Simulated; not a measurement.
Start from `CC(=N)C[SiH3]` and change one atom or group to get `C=CC(C)=N`.

PBE0-D4/def2-TZVP geometries, multiplicity 1. Each molecule was computed in one conformer, which needn't be the lowest.

```csv
property,`CC(=N)C[SiH3]`
size of the dipole moment (ωB97M-V/def2-TZVPP) / D,2.34
LUMO energy (ωB97M-V/def2-TZVPP) / eV,2.01
HOMO–LUMO gap (PBE/def2-TZVPP) / eV,4.83
HOMO energy (PBE/def2-TZVPP) / eV,-5.93
size of the dipole moment (B3LYP/def2-TZVPP) / D,2.33
HOMO–LUMO gap (ωB97M-V/def2-TZVPP) / eV,11.87
```

Problem. What does the change do to each property? (Estimate.)

Solution. The program gave:
```
                                          property  `C=CC(C)=N`  shift
size of the dipole moment (ωB97M-V/def2-TZVPP) / D         2.37   0.03
             LUMO energy (ωB97M-V/def2-TZVPP) / eV         0.99  -1.02
               HOMO–LUMO gap (PBE/def2-TZVPP) / eV         3.81  -1.02
                 HOMO energy (PBE/def2-TZVPP) / eV        -5.97  -0.04
  size of the dipole moment (B3LYP/def2-TZVPP) / D         2.37   0.04
           HOMO–LUMO gap (ωB97M-V/def2-TZVPP) / eV        10.83  -1.04
```

Dipoles are sizes alone; their direction can turn.

B3LYP here is the variant with VWN-RPA as its local correlation; programs differ in this.

Positive LUMOs are unbound, so they and the gaps depend on the basis.

Wall times of runs on species here (12 to 14 atoms): PBE0-D4/def2-TZVPP single point (2 runs), 1.4 to 5.5 s each; wB97M-V/def2-TZVPP single point (2 runs), 4.6 to 18 s each; PBE0-D4/def2-TZVP relaxation (2 runs), 18 to 47 s each. They ran on 4 threads of Arm Neoverse V1 or Intel Xeon 6975P-C. The hosts were shared with other jobs. The program was a development build.
